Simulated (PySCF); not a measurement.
# How methods differ on the ionisation energy of Th⁶⁹⁺

Th⁶⁹⁺ [Ar] 3d3 (4F) → Th⁷⁰⁺ [Ar] 3d2 (3F), as a difference of total energies. All numbers are calculated (PySCF 2.14, scalar relativity by spin-free X2C-1e, in an even-tempered Gaussian basis (17 s from 21 bohr⁻², ratio 2.5; 13 p from 28 bohr⁻², ratio 2.5; 7 d from 28 bohr⁻², ratio 2.5; 4 f from 100 bohr⁻², ratio 2.7; 3 g from 150 bohr⁻², ratio 2.7)). Correlated levels: outer shells: [Ne] frozen; virtual orbitals above 40 to 60 times the deepest correlated orbital energy dropped. The calculations carry no spin-orbit coupling.

```
                method  ionisation energy (eV)
                   UHF                  8265.2
                   LDA                  8262.4
                   PBE                  8263.1
                  PBE0                  8264.0
                r2SCAN                  8266.3
                 TPSSh                  8261.2
                  TPSS                  8260.6
    MP2 (outer shells)                  8265.2
SCS-MP2 (outer shells)                  8264.9
```

Spin-orbit coupling is strong in these open shells (close to jj coupling). The scalar numbers leave it out and a first-order estimate fails, so it can dominate the gap to the real levels.

Breit and QED terms and the two-electron picture change are absent.

For comparison: 8350 ± 50 eV (theoretical estimate listed by NIST; NIST Atomic Spectra Database, ionization energies).
